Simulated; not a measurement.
Species: Lr55+. Configuration: [Kr] 4d10 4f2. Method: scalar-relativistic Kohn-Sham, r2SCAN, spin-polarised, spherical densities, finite nucleus; open shells are filled with parallel spins first (spin-orbit coupling, left out, can overturn this in heavy ions); meta-GGA in the generalised Kohn-Sham scheme; Fermi nuclear charge, rms radius 5.95 fm (estimated from 0.836 A^(1/3) + 0.57 fm); computed with a radial shooting solver on a logarithmic mesh with Libxc functionals. Some entries of the table are withheld. Estimate them.

| orbital | occ. | eigenvalue (eV) | <1/r> (bohr^-1) |
|---|---|---|---|
| 1s down | 1 | -156721.2 | 153.0 |
| 1s up | 1 | -156721.2 | 153.0 |
| 2s up | 1 | -32964.17 | 36.17 |
| 2s down | 1 | -32964.08 | 36.17 |
| 2p up | 3 | -26689.79 | 28.00 |
| 2p down | 3 | -26689.65 | 28.00 |
| 3s up | 1 | -10661.31 | 13.24 |
| 3s down | 1 | -10655.68 | 13.25 |
| 3p up | 3 | -8947.867 | 11.00 |
| 3p down | 3 | -8941.564 | 11.01 |
| 3d up | 5 | -7732.809 | 10.03 |
| 3d down | 5 | -7727.886 | 10.04 |
| 4s up | 1 | -4665.092 | 6.126 |
| 4s down | 1 | -4657.440 | 6.118 |
| 4p up | 3 | (1) | (2) |
| 4p down | 3 | (3) | (4) |
| 4d up | 5 | -3581.182 | (5) |
| 4d down | 5 | -3574.214 | (6) |
| 4f up | 2 | -3163.043 | 4.573 |
| 4f down | 0 | -3154.104 | 4.569 |

Answer. 
(1) 4p up eigenvalue (eV): -4062.651
(2) 4p up <1/r> (bohr^-1): 5.301
(3) 4p down eigenvalue (eV): -4055.923
(4) 4p down <1/r> (bohr^-1): 5.294
(5) 4d up <1/r> (bohr^-1): 4.865
(6) 4d down <1/r> (bohr^-1): 4.858

The run behind this took 0.18 s of wall time on one thread (processor not recorded).
